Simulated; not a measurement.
Molecular dynamics of C$_{2}$H$_{7}$O$_{2}$Si, charge -1

Input file:

```yaml
crystal:
  periodic: [false, false, false]
  atoms:
    - { symbol: C, position_ang: [-0.022471, -0.30539, -2.246925] }
    - { symbol: C, position_ang: [-0.090322, 0.342529, -0.779507] }
    - { symbol: O, position_ang: [-0.307243, 1.585682, -0.660768] }
    - { symbol: O, position_ang: [0.103979, -0.572063, 0.16443] }
    - { symbol: H, position_ang: [0.976767, -0.716057, -2.447119] }
    - { symbol: H, position_ang: [-0.245881, 0.446292, -3.01534] }
    - { symbol: H, position_ang: [-0.744191, -1.127583, -2.345366] }
    - { symbol: Si, position_ang: [0.066312, 0.021364, 2.044042] }
    - { symbol: H, position_ang: [-1.308832, 0.442414, 1.794792] }
    - { symbol: H, position_ang: [0.314552, -1.392518, 2.303682] }
    - { symbol: H, position_ang: [0.050292, 0.407105, 3.479276] }
    - { symbol: H, position_ang: [1.206937, 0.868226, 1.708902] }
total_charge: -1
magnetization:
  spin_polarized: true
basis:
  gaussian: { orbitals: STO-3G }
hamiltonian:
  xc: pbe0
md:
  timestep: 0.5
  n_steps: 250
  ensemble: nve
  temperature: 700.0
  initial_velocities: maxwell_boltzmann
  seed: 836880
  masses: [{ species: H, mass: 2.014 }]
```

Launched with:

```bash
$ dft run input.yaml --threads 1 --pin off --max-ram 2048MiB --backend cpu --events-out ev --progress --plain --runs-dir out
```

It starts from a relaxed structure.

Output, in part (one step line in 3, the closing report, with atoms numbered from 0):

```
md step     0: t =     0.00 fs  T =   700.0 K  F+E_penalty+E_count = -13973.08037060 eV  E_kin = 0.904820 eV  conserved = -13972.17555061 eV  (26 SCF iters)
md step     3: t =     1.50 fs  T =   613.7 K  F+E_penalty+E_count = -13972.96795035 eV  E_kin = 0.793258 eV  conserved = -13972.17469211 eV  (31 SCF iters)
md step     6: t =     3.00 fs  T =   444.6 K  F+E_penalty+E_count = -13972.74782580 eV  E_kin = 0.574676 eV  conserved = -13972.17314993 eV  (31 SCF iters)
md step     9: t =     4.50 fs  T =   339.0 K  F+E_penalty+E_count = -13972.61142404 eV  E_kin = 0.438225 eV  conserved = -13972.17319932 eV  (31 SCF iters)
md step    12: t =     6.00 fs  T =   305.6 K  F+E_penalty+E_count = -13972.56875238 eV  E_kin = 0.395049 eV  conserved = -13972.17370338 eV  (25 SCF iters)
md step    15: t =     7.50 fs  T =   296.6 K  F+E_penalty+E_count = -13972.55701041 eV  E_kin = 0.383423 eV  conserved = -13972.17358700 eV  (25 SCF iters)
md step    18: t =     9.00 fs  T =   315.1 K  F+E_penalty+E_count = -13972.58071585 eV  E_kin = 0.407274 eV  conserved = -13972.17344180 eV  (27 SCF iters)
md step    21: t =    10.50 fs  T =   371.3 K  F+E_penalty+E_count = -13972.65370785 eV  E_kin = 0.479974 eV  conserved = -13972.17373372 eV  (25 SCF iters)
md step    24: t =    12.00 fs  T =   435.2 K  F+E_penalty+E_count = -13972.73677715 eV  E_kin = 0.562511 eV  conserved = -13972.17426571 eV  (32 SCF iters)
md step    27: t =    13.50 fs  T =   455.0 K  F+E_penalty+E_count = -13972.76256228 eV  E_kin = 0.588133 eV  conserved = -13972.17442964 eV  (31 SCF iters)
md step    30: t =    15.00 fs  T =   421.3 K  F+E_penalty+E_count = -13972.71833791 eV  E_kin = 0.544556 eV  conserved = -13972.17378232 eV  (26 SCF iters)
md step    33: t =    16.50 fs  T =   396.7 K  F+E_penalty+E_count = -13972.68628881 eV  E_kin = 0.512809 eV  conserved = -13972.17348031 eV  (26 SCF iters)
md step    36: t =    18.00 fs  T =   404.5 K  F+E_penalty+E_count = -13972.69717867 eV  E_kin = 0.522832 eV  conserved = -13972.17434701 eV  (27 SCF iters)
md step    39: t =    19.50 fs  T =   369.6 K  F+E_penalty+E_count = -13972.65213537 eV  E_kin = 0.477753 eV  conserved = -13972.17438228 eV  (27 SCF iters)
md step    42: t =    21.00 fs  T =   287.5 K  F+E_penalty+E_count = -13972.54491698 eV  E_kin = 0.371652 eV  conserved = -13972.17326479 eV  (26 SCF iters)
md step    45: t =    22.50 fs  T =   261.7 K  F+E_penalty+E_count = -13972.51097869 eV  E_kin = 0.338272 eV  conserved = -13972.17270674 eV  (26 SCF iters)
md step    48: t =    24.00 fs  T =   345.6 K  F+E_penalty+E_count = -13972.62029094 eV  E_kin = 0.446776 eV  conserved = -13972.17351458 eV  (31 SCF iters)
md step    51: t =    25.50 fs  T =   460.4 K  F+E_penalty+E_count = -13972.76983615 eV  E_kin = 0.595146 eV  conserved = -13972.17468998 eV  (31 SCF iters)
md step    54: t =    27.00 fs  T =   490.6 K  F+E_penalty+E_count = -13972.80898893 eV  E_kin = 0.634136 eV  conserved = -13972.17485267 eV  (31 SCF iters)
md step    57: t =    28.50 fs  T =   424.8 K  F+E_penalty+E_count = -13972.72285050 eV  E_kin = 0.549053 eV  conserved = -13972.17379704 eV  (31 SCF iters)
md step    60: t =    30.00 fs  T =   362.9 K  F+E_penalty+E_count = -13972.64245555 eV  E_kin = 0.469080 eV  conserved = -13972.17337591 eV  (25 SCF iters)
md step    63: t =    31.50 fs  T =   349.3 K  F+E_penalty+E_count = -13972.62536903 eV  E_kin = 0.451459 eV  conserved = -13972.17391027 eV  (25 SCF iters)
md step    66: t =    33.00 fs  T =   340.5 K  F+E_penalty+E_count = -13972.61396198 eV  E_kin = 0.440072 eV  conserved = -13972.17388973 eV  (25 SCF iters)
md step    69: t =    34.50 fs  T =   332.8 K  F+E_penalty+E_count = -13972.60371474 eV  E_kin = 0.430158 eV  conserved = -13972.17355665 eV  (25 SCF iters)
md step    72: t =    36.00 fs  T =   352.9 K  F+E_penalty+E_count = -13972.62995591 eV  E_kin = 0.456217 eV  conserved = -13972.17373895 eV  (25 SCF iters)
md step    75: t =    37.50 fs  T =   383.8 K  F+E_penalty+E_count = -13972.67029417 eV  E_kin = 0.496133 eV  conserved = -13972.17416156 eV  (25 SCF iters)
md step    78: t =    39.00 fs  T =   384.4 K  F+E_penalty+E_count = -13972.67110659 eV  E_kin = 0.496892 eV  conserved = -13972.17421492 eV  (26 SCF iters)
md step    81: t =    40.50 fs  T =   351.0 K  F+E_penalty+E_count = -13972.62738062 eV  E_kin = 0.453665 eV  conserved = -13972.17371547 eV  (26 SCF iters)
md step    84: t =    42.00 fs  T =   333.2 K  F+E_penalty+E_count = -13972.60400914 eV  E_kin = 0.430668 eV  conserved = -13972.17334157 eV  (26 SCF iters)
md step    87: t =    43.50 fs  T =   359.2 K  F+E_penalty+E_count = -13972.63839060 eV  E_kin = 0.464282 eV  conserved = -13972.17410871 eV  (27 SCF iters)
md step    90: t =    45.00 fs  T =   358.8 K  F+E_penalty+E_count = -13972.63834420 eV  E_kin = 0.463727 eV  conserved = -13972.17461748 eV  (31 SCF iters)
md step    93: t =    46.50 fs  T =   287.2 K  F+E_penalty+E_count = -13972.54492757 eV  E_kin = 0.371201 eV  conserved = -13972.17372653 eV  (27 SCF iters)
md step    96: t =    48.00 fs  T =   229.4 K  F+E_penalty+E_count = -13972.46930038 eV  E_kin = 0.296582 eV  conserved = -13972.17271884 eV  (26 SCF iters)
md step    99: t =    49.50 fs  T =   281.5 K  F+E_penalty+E_count = -13972.53704453 eV  E_kin = 0.363925 eV  conserved = -13972.17311992 eV  (26 SCF iters)
md step   102: t =    51.00 fs  T =   404.2 K  F+E_penalty+E_count = -13972.69689312 eV  E_kin = 0.522439 eV  conserved = -13972.17445380 eV  (31 SCF iters)
md step   105: t =    52.50 fs  T =   468.4 K  F+E_penalty+E_count = -13972.78036667 eV  E_kin = 0.605410 eV  conserved = -13972.17495632 eV  (31 SCF iters)
md step   108: t =    54.00 fs  T =   428.1 K  F+E_penalty+E_count = -13972.72737735 eV  E_kin = 0.553387 eV  conserved = -13972.17398992 eV  (31 SCF iters)
md step   111: t =    55.50 fs  T =   371.7 K  F+E_penalty+E_count = -13972.65392652 eV  E_kin = 0.480485 eV  conserved = -13972.17344131 eV  (26 SCF iters)
md step   114: t =    57.00 fs  T =   352.7 K  F+E_penalty+E_count = -13972.62987469 eV  E_kin = 0.455872 eV  conserved = -13972.17400281 eV  (26 SCF iters)
md step   117: t =    58.50 fs  T =   326.3 K  F+E_penalty+E_count = -13972.59577203 eV  E_kin = 0.421716 eV  conserved = -13972.17405567 eV  (31 SCF iters)
md step   120: t =    60.00 fs  T =   285.8 K  F+E_penalty+E_count = -13972.54281468 eV  E_kin = 0.369369 eV  conserved = -13972.17344523 eV  (27 SCF iters)
md step   123: t =    61.50 fs  T =   285.9 K  F+E_penalty+E_count = -13972.54285842 eV  E_kin = 0.369570 eV  conserved = -13972.17328833 eV  (31 SCF iters)
md step   126: t =    63.00 fs  T =   340.0 K  F+E_penalty+E_count = -13972.61343995 eV  E_kin = 0.439485 eV  conserved = -13972.17395489 eV  (31 SCF iters)
md step   129: t =    64.50 fs  T =   385.3 K  F+E_penalty+E_count = -13972.67241606 eV  E_kin = 0.497982 eV  conserved = -13972.17443391 eV  (31 SCF iters)
md step   132: t =    66.00 fs  T =   379.0 K  F+E_penalty+E_count = -13972.66379428 eV  E_kin = 0.489934 eV  conserved = -13972.17386034 eV  (26 SCF iters)
md step   135: t =    67.50 fs  T =   377.4 K  F+E_penalty+E_count = -13972.66102447 eV  E_kin = 0.487863 eV  conserved = -13972.17316117 eV  (27 SCF iters)
md step   138: t =    69.00 fs  T =   438.3 K  F+E_penalty+E_count = -13972.74065839 eV  E_kin = 0.566598 eV  conserved = -13972.17406007 eV  (26 SCF iters)
md step   141: t =    70.50 fs  T =   479.0 K  F+E_penalty+E_count = -13972.79422064 eV  E_kin = 0.619157 eV  conserved = -13972.17506390 eV  (32 SCF iters)
md step   144: t =    72.00 fs  T =   405.5 K  F+E_penalty+E_count = -13972.69860946 eV  E_kin = 0.524206 eV  conserved = -13972.17440345 eV  (32 SCF iters)
md step   147: t =    73.50 fs  T =   277.4 K  F+E_penalty+E_count = -13972.53164606 eV  E_kin = 0.358522 eV  conserved = -13972.17312404 eV  (31 SCF iters)
md step   150: t =    75.00 fs  T =   218.9 K  F+E_penalty+E_count = -13972.45578556 eV  E_kin = 0.282942 eV  conserved = -13972.17284332 eV  (25 SCF iters)
md step   153: t =    76.50 fs  T =   260.5 K  F+E_penalty+E_count = -13972.51040700 eV  E_kin = 0.336733 eV  conserved = -13972.17367386 eV  (31 SCF iters)
md step   156: t =    78.00 fs  T =   322.1 K  F+E_penalty+E_count = -13972.59080298 eV  E_kin = 0.416347 eV  conserved = -13972.17445607 eV  (31 SCF iters)
md step   159: t =    79.50 fs  T =   331.7 K  F+E_penalty+E_count = -13972.60286369 eV  E_kin = 0.428810 eV  conserved = -13972.17405378 eV  (25 SCF iters)
md step   162: t =    81.00 fs  T =   326.8 K  F+E_penalty+E_count = -13972.59599227 eV  E_kin = 0.422464 eV  conserved = -13972.17352799 eV  (25 SCF iters)
md step   165: t =    82.50 fs  T =   352.6 K  F+E_penalty+E_count = -13972.62991683 eV  E_kin = 0.455722 eV  conserved = -13972.17419475 eV  (25 SCF iters)
md step   168: t =    84.00 fs  T =   356.4 K  F+E_penalty+E_count = -13972.63495069 eV  E_kin = 0.460648 eV  conserved = -13972.17430269 eV  (25 SCF iters)
md step   171: t =    85.50 fs  T =   324.0 K  F+E_penalty+E_count = -13972.59254813 eV  E_kin = 0.418855 eV  conserved = -13972.17369263 eV  (25 SCF iters)
md step   174: t =    87.00 fs  T =   307.6 K  F+E_penalty+E_count = -13972.57117881 eV  E_kin = 0.397604 eV  conserved = -13972.17357435 eV  (25 SCF iters)
md step   177: t =    88.50 fs  T =   319.6 K  F+E_penalty+E_count = -13972.58707962 eV  E_kin = 0.413091 eV  conserved = -13972.17398884 eV  (26 SCF iters)
md step   180: t =    90.00 fs  T =   319.7 K  F+E_penalty+E_count = -13972.58751625 eV  E_kin = 0.413226 eV  conserved = -13972.17429017 eV  (25 SCF iters)
md step   183: t =    91.50 fs  T =   280.5 K  F+E_penalty+E_count = -13972.53642825 eV  E_kin = 0.362538 eV  conserved = -13972.17389025 eV  (27 SCF iters)
md step   186: t =    93.00 fs  T =   248.6 K  F+E_penalty+E_count = -13972.49434523 eV  E_kin = 0.321386 eV  conserved = -13972.17295908 eV  (27 SCF iters)
md step   189: t =    94.50 fs  T =   307.3 K  F+E_penalty+E_count = -13972.57065176 eV  E_kin = 0.397235 eV  conserved = -13972.17341700 eV  (26 SCF iters)
md step   192: t =    96.00 fs  T =   410.4 K  F+E_penalty+E_count = -13972.70519083 eV  E_kin = 0.530440 eV  conserved = -13972.17475059 eV  (32 SCF iters)
md step   195: t =    97.50 fs  T =   431.8 K  F+E_penalty+E_count = -13972.73284074 eV  E_kin = 0.558148 eV  conserved = -13972.17469304 eV  (31 SCF iters)
md step   198: t =    99.00 fs  T =   365.2 K  F+E_penalty+E_count = -13972.64585779 eV  E_kin = 0.472021 eV  conserved = -13972.17383686 eV  (27 SCF iters)
md step   201: t =   100.50 fs  T =   291.8 K  F+E_penalty+E_count = -13972.55052424 eV  E_kin = 0.377191 eV  conserved = -13972.17333323 eV  (31 SCF iters)
md step   204: t =   102.00 fs  T =   267.3 K  F+E_penalty+E_count = -13972.51886199 eV  E_kin = 0.345494 eV  conserved = -13972.17336757 eV  (26 SCF iters)
md step   207: t =   103.50 fs  T =   289.7 K  F+E_penalty+E_count = -13972.54829467 eV  E_kin = 0.374488 eV  conserved = -13972.17380677 eV  (25 SCF iters)
md step   210: t =   105.00 fs  T =   320.5 K  F+E_penalty+E_count = -13972.58824448 eV  E_kin = 0.414308 eV  conserved = -13972.17393665 eV  (26 SCF iters)
md step   213: t =   106.50 fs  T =   350.8 K  F+E_penalty+E_count = -13972.62718872 eV  E_kin = 0.453503 eV  conserved = -13972.17368594 eV  (26 SCF iters)
md step   216: t =   108.00 fs  T =   394.0 K  F+E_penalty+E_count = -13972.68356112 eV  E_kin = 0.509296 eV  conserved = -13972.17426502 eV  (25 SCF iters)
md step   219: t =   109.50 fs  T =   399.4 K  F+E_penalty+E_count = -13972.69065348 eV  E_kin = 0.516202 eV  conserved = -13972.17445191 eV  (27 SCF iters)
md step   222: t =   111.00 fs  T =   349.4 K  F+E_penalty+E_count = -13972.62533837 eV  E_kin = 0.451672 eV  conserved = -13972.17366664 eV  (31 SCF iters)
md step   225: t =   112.50 fs  T =   312.1 K  F+E_penalty+E_count = -13972.57677590 eV  E_kin = 0.403432 eV  conserved = -13972.17334374 eV  (31 SCF iters)
md step   228: t =   114.00 fs  T =   321.2 K  F+E_penalty+E_count = -13972.58886423 eV  E_kin = 0.415189 eV  conserved = -13972.17367477 eV  (31 SCF iters)
md step   231: t =   115.50 fs  T =   345.9 K  F+E_penalty+E_count = -13972.62110089 eV  E_kin = 0.447058 eV  conserved = -13972.17404270 eV  (32 SCF iters)
md step   234: t =   117.00 fs  T =   348.2 K  F+E_penalty+E_count = -13972.62416913 eV  E_kin = 0.450109 eV  conserved = -13972.17405984 eV  (26 SCF iters)
md step   237: t =   118.50 fs  T =   331.7 K  F+E_penalty+E_count = -13972.60222928 eV  E_kin = 0.428772 eV  conserved = -13972.17345697 eV  (26 SCF iters)
md step   240: t =   120.00 fs  T =   354.3 K  F+E_penalty+E_count = -13972.63117454 eV  E_kin = 0.457919 eV  conserved = -13972.17325588 eV  (26 SCF iters)
md step   243: t =   121.50 fs  T =   428.4 K  F+E_penalty+E_count = -13972.72801042 eV  E_kin = 0.553772 eV  conserved = -13972.17423823 eV  (27 SCF iters)
md step   246: t =   123.00 fs  T =   465.8 K  F+E_penalty+E_count = -13972.77673601 eV  E_kin = 0.602090 eV  conserved = -13972.17464632 eV  (31 SCF iters)
md step   249: t =   124.50 fs  T =   423.0 K  F+E_penalty+E_count = -13972.72094205 eV  E_kin = 0.546799 eV  conserved = -13972.17414260 eV  (31 SCF iters)
md step   250: t =   125.00 fs  T =   397.8 K  F+E_penalty+E_count = -13972.68824019 eV  E_kin = 0.514255 eV  conserved = -13972.17398481 eV  (27 SCF iters)
Total energy: -13972.68825752 eV, -513.4868224356 hartree
Atom 0 at     0.206627    -0.259217    -2.268155 Å, force    -1.552203    -3.252156     0.844679 eV/Å
Atom 1 at    -0.244616     0.316015    -0.835420 Å, force     0.289204     0.352822     0.567414 eV/Å
Atom 2 at    -0.632972     1.509055    -0.696894 Å, force    -0.295052     0.699823    -0.602540 eV/Å
Atom 3 at    -0.034672    -0.542038     0.149494 Å, force     0.336154    -0.468675     0.508981 eV/Å
Atom 4 at     0.192173    -1.401647    -2.235002 Å, force     0.389925     1.515901     0.344728 eV/Å
Atom 5 at     1.212305     0.038325    -2.462703 Å, force     1.144404     0.557053    -0.647286 eV/Å
Atom 6 at    -0.468877    -0.077556    -3.100551 Å, force    -0.085898     1.041607    -0.339680 eV/Å
Atom 7 at     0.180471     0.048454     2.078847 Å, force     0.456438    -1.118061     0.991917 eV/Å
Atom 8 at    -1.075763     0.755456     2.062398 Å, force    -0.277203     0.199248    -0.580656 eV/Å
Atom 9 at     0.159778    -1.397396     2.302231 Å, force    -0.131667     0.078324    -0.298172 eV/Å
Atom 10 at     0.387076     0.299853     3.538958 Å, force    -0.073961     0.226684    -0.140634 eV/Å
Atom 11 at     1.493894     0.586043     1.753839 Å, force    -0.200139     0.167431    -0.648751 eV/Å
Dipole moment:     0.056220    -0.173323    -0.678424 e Å
```

All steps were run. The conserved energy stayed within 0.24 meV per atom of its start (net change 0.13 meV per atom), so the integration is sound. The temperature averaged 0.50 of the 700 K drawn at the start: a run that starts near a minimum puts about half its kinetic energy into the potential. A run of 0.12 ps of so small a system gives no equilibrium averages. Limits of this set-up: minimal basis, an anion without diffuse functions, the dipole of an ion depends on the origin.

The same pairs are bonded in the first frame and the last. Pairs count as bonded within 1.25 times the sum of covalent radii (0.12 Å more for H–H).

Last frame:

```xyz
12
Properties=species:S:1:pos:R:3
C 0.207 -0.259 -2.268
C -0.245 0.316 -0.835
O -0.633 1.509 -0.697
O -0.035 -0.542 0.149
H 0.192 -1.402 -2.235
H 1.212 0.038 -2.463
H -0.469 -0.078 -3.101
Si 0.180 0.049 2.079
H -1.076 0.755 2.062
H 0.160 -1.397 2.302
H 0.387 0.300 3.539
H 1.494 0.586 1.754
```

Run time: 8 min on 1 thread of Intel(R) Xeon(R) 6975P-C (Granite Rapids) (shared host), peak memory 0.15 GiB.
